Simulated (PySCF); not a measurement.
H2Te, charge +1, doublet, at a GFN2-xTB geometry (a state made from the parent by changing its charge; the spin is typed, not shown lowest) (all electrons, no relativity); PySCF with HF/3-21G.

This input is right and runs as meant.

PySCF was given this input:
```python
from pyscf import gto, scf

mol = gto.M(
    atom='''
Te   -0.00025533    0.04223806    0.00196862
H    -1.17931590   -1.10419009   -0.07625629
H     1.19259301   -1.09218903   -0.02611171
''',
    basis='3-21g',
    charge=1,
    spin=1,
    verbose=5,
)

mf = scf.UHF(mol)
mf.kernel()
```

It converges to -6583.52886 Eh.

Edit:
```diff
-H     1.19259301   -1.09218903   -0.02611171
+H     1.19259301   -1.09218903
 ''',
```

Problem. What happens when this is run?

Solution. The z coordinate of atom 3 was lost. The program stops before any SCF cycle: `ValueError: Coordinates error in H     1.19259301   -1.09218903`.

Edit:
```diff
 mf = scf.UHF(mol)
+mf.max_cycles = 200
+mf.conv_tol = 1e-2
 mf.kernel()
```

Problem. Predict the outcome of the edited job.

Solution. mf.max_cycles is no attribute (max_cycle is), and conv_tol is loose. The run ends without an error, but with the wrong result: -6583.52870 Eh against -6583.52886 Eh for the correct input (0.100 kcal/mol). Signs: <S^2> 0.75 in place of 0.76.

Edit:
```diff
 ''',
-    basis='3-21g',
+    basis='6-311g**',
     charge=1,
```

Problem. What does the program do after this edit?

Solution. 6-311G** has no functions for one of the elements. The program stops before any SCF cycle: `pyscf.lib.exceptions.BasisNotFoundError: Basis set not found for Te in 6-311g**`.

Edit:
```diff
     atom='''
-Te   -0.00025533    0.04223806    0.00196862
-H    -1.17931590   -1.10419009   -0.07625629
-H     1.19259301   -1.09218903   -0.02611171
+Te   -0.00048250    0.07981837    0.00372015
+H    -2.22858407   -2.08661686   -0.14410350
+H     2.25367417   -2.06393814   -0.04934398
 ''',
```

Problem. Predict the outcome of the edited job.

Solution. Coordinates in bohr were typed where the program reads ångström. The run ends without an error, but with the wrong result: -6583.24378 Eh against -6583.52886 Eh for the correct input (178.9 kcal/mol). Signs: nuclear repulsion 17.81 Eh in place of 33.65 Eh.
